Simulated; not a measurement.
Reaction (isomerisation): `B[SiH](F)C=C` → `B[Si@@H]1C[C@H]1F`

Computed with an electronic-structure code on PBE0-D4/def2-TZVP structures; ΔE is electronic, products minus reactants. CBS: MP2 limit from def2 TZ/QZ plus the TZ coupled-cluster correction, frozen cores. DFT in def2-TZVPP. Each species was taken in one conformer, which may not be the lowest.

```json
{"species": "`B[SiH](F)C=C`", "r2SCAN-D4 energy (Eh)": "-493.96425"}
{"species": "`B[Si@@H]1C[C@H]1F`", "r2SCAN-D4 energy (Eh)": "-493.88196"}
```

Q: Work out ΔE.

A: ΔE = (-493.88196) − (-493.96425) = 0.08229 Eh = +216.1 kJ/mol. CCSD(T)/CBS gives +248.8 kJ/mol.

Largest T1 diagnostic among the species: 0.017.

From PBE to PBE0 (25 % exact exchange), in def2-TZVPP and without D4, ΔE moves by +16.1 kJ/mol. In def2-TZVPP, CCSD(T) changes the Hartree–Fock value by −52.3 kJ/mol (the triples alone add −8.9 kJ/mol) and MP2 changes it by −51.1 kJ/mol.

Wall-clock times of runs on species here (11 atoms): PBE0-D4/def2-TZVPP single point (2 runs), 2.7 to 3 s each; CCSD(T)/def2-TZVPP single point (2 runs), 2.3 min each. They ran on 4 threads of Arm Neoverse V1. The hosts were shared, and the program was a development build.
